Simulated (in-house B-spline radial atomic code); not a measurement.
Atomic self-consistent-field run: Rn III (Rn2+) (an excited or competing configuration). Method: Dirac-Hartree-Fock, average of configuration, Fermi nucleus of rms radius 5.6915 fm. Calculated with an all-electron radial atomic-structure program (B-spline basis).

Command:
```bash
python run_scf.py task.json out
```
Settings (nuclear radius in fm, mass in u):
```
Z                86
configuration    [Xe] 4f14 5d10 6s1 6p4 9g1
hamiltonian      dirac
method           hf
spin_polarised   False
nucleus          fermi
rms_radius       5.6915
atomic_mass      222.01758
speed_of_light   137.035999084
```

Output (hartree, bohr):
```
 radial grid: 92 intervals, B-splines of order 8, outer radius 173.4 bohr

 iter        energy (Eh)    residual
    1      -23597.280908    1.28e+00
    2      -23598.993274    9.40e-02
    3      -23599.089745    2.90e-02
    4      -23599.096126    1.26e-02
    5      -23599.097083    2.36e-03
    6      -23599.097145    4.69e-04
    7      -23599.097147    9.60e-05
    8      -23599.097147    6.58e-06
    9      -23599.097147    5.21e-07

 total energy                    -23599.09715
 kinetic                           27942.2668
 electron-nucleus                 -60021.8642
 electron-electron                  8480.5002

 first-order corrections (not in the total)
   Gaunt                            32.8752
   retardation                      -3.4816
   frequency dependence             -0.7167
   self-energy                      25.4708
   Uehling                          -5.7562
   Wichmann-Kroll                    0.2823
   recoil                            0.0342

 orbital      occ     eigenvalue          <r>       <r^2>       <1/r>     <1/r^2>       <r^4>       r_max    small
 1s1/2      2.000     -3642.3140    0.0150432 0.000315311      109.17       31012 2.78757e-07    0.009128  1.09e-01
 2s1/2      2.000      -669.9959     0.062499  0.00469415     27.2405     4657.48 3.90754e-05     0.05363  2.54e-02
 2p1/2      2.000      -643.5306    0.0510969  0.00328666     27.1498     1471.49 2.28959e-05     0.03895  2.54e-02
 2p3/2      4.000      -542.3034    0.0604835  0.00445756     21.0719     608.522 3.90802e-05      0.0471  2.21e-02
 3s1/2      2.000      -168.0254     0.162323   0.0303047     9.97965     1084.85  0.00139463      0.1509  8.63e-03
 3p1/2      2.000      -156.0916     0.153248   0.0274784     9.87602     352.629  0.00120382      0.1404  8.56e-03
 3p3/2      4.000      -132.9282     0.170188   0.0336745     8.28589     148.492  0.00178181      0.1566  7.59e-03
 3d3/2      4.000      -113.7650     0.147633   0.0255888     8.16767     83.8665  0.00115845      0.1213  7.45e-03
 3d5/2      6.000      -108.9571     0.152729   0.0272586     7.82533     75.4817  0.00129926      0.1257  7.19e-03
 4s1/2      2.000       -42.5048     0.356267     0.14332     4.24105     284.339   0.0295007      0.3379  3.01e-03
 4p1/2      2.000       -37.2135     0.356428    0.144588     4.13015     91.3866   0.0307508      0.3351  2.91e-03
 4p3/2      4.000       -31.3147     0.390027    0.172843     3.60326     39.3019   0.0438312      0.3666  2.57e-03
 4d3/2      4.000       -22.7432     0.391214    0.176533     3.40868     21.0874   0.0485656      0.3567  2.36e-03
 4d5/2      6.000       -21.6339     0.401941    0.186108     3.28958     18.9872   0.0538567      0.3664  2.26e-03
 5s1/2      2.000        -9.5869     0.776527    0.673984     1.78736     63.3539     0.64469      0.7244  8.41e-04
 5p1/2      2.000        -7.5912     0.817727    0.751116     1.67689     19.2589    0.818691      0.7527  7.61e-04
 5p3/2      4.000        -6.3564     0.895698    0.900822     1.49069     8.39561     1.17952      0.8223  6.52e-04
 4f5/2      6.000       -10.3885     0.403219    0.192156     2.97631     10.8346   0.0685069      0.3196  1.90e-03
 4f7/2      8.000       -10.1229      0.40885    0.197428     2.93137     10.4806   0.0722149       0.324  1.86e-03
 5d3/2      4.000        -3.3600      1.04499     1.24431     1.25462     3.73868     2.41316      0.9166  4.82e-04
 5d5/2      6.000        -3.1859      1.07737     1.32232     1.21036      3.3434     2.72698      0.9434  4.54e-04
 6s1/2      1.000        -2.1307      1.79659     3.60172    0.725223     11.4802     18.5991       1.636  1.82e-04
 6p1/2      1.333        -1.5347      2.02753     4.59973    0.634864     3.04221     30.8211       1.818  1.41e-04
 6p3/2      2.667        -1.3486      2.23301     5.56751    0.566978     1.32965     44.8578       2.006  1.16e-04
 9g7/2      0.444        -0.0557      37.0029     1544.69   0.0374597  0.00287157  3.1273e+06        42.7  1.51e-06
 9g9/2      0.556        -0.0557      36.9952     1544.09   0.0374769  0.00287639 3.12503e+06       42.69  1.52e-06
```

Cost of the run: 9.5 s on 1 thread of Arm Neoverse N1, with other jobs on the host.

For the Dirac Hamiltonian the kinetic term is c α·p + (β - 1)c².
